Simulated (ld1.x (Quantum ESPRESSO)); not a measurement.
**Building the ultrasoft potential for francium (Fr) (PBE, scalar-relativistic).**

ld1.x (Quantum ESPRESSO) 7.5 input, shortened:

```
&input
   title='Fr', zed=87., rel=1, dft='PBE', iswitch=3,
   config='[Rn] 5f-2 6d-2 7s1 7p0'
 /
 &inputp
   pseudotype=3, tm=.true., lloc=-1, rcloc=2.95,
   nlcc=.true., rcore=3.45,
   which_augfun='PSQ', rmatch_augfun=2.10
 /
7
7S  1  0   1.00   0.00  3.00  4.05  0.0
7S  1  0   0.00   1.65  3.00  4.05  0.0
7P  2  1   0.00   0.00  3.85  4.75  0.0
7P  2  1   0.00   1.45  3.85  4.75  0.0
6D  3  2  -2.00   0.05  3.00  3.80  0.0
6D  3  2  -2.00   2.00  3.00  3.80  0.0
5F  4  3  -2.00  -0.20  3.65  4.80  0.0
 &test
   configts(1)='7s1 7p0'
 /
```

All-electron outer shells of the reference configuration (PBE, scalar-relativistic, ld1.x):

| shell | level (eV) | outermost node (bohr) | outermost maximum (bohr) |
| --- | --- | --- | --- |
| 6p | -12.21 | 1.01 | 1.93 |
| 7s | -2.17 | 2.12 | 4.58 |
| 7p | -0.61 | 2.81 | 7.00 |

(1) Does this generation succeed?

Results:

(1) No. ld1.x (Quantum ESPRESSO) 7.5 stopped with "chargeps: negative rho": the pseudo-density turned negative during the self-consistent test, most likely because a state had been found with a wrong node count and its wave set to zero before. Before that it printed "Warning: n=1, l=0 expected 0 nodes, found 1".

Cost: the run behind this lasted 0.82 s of wall time on one thread (processor not recorded).
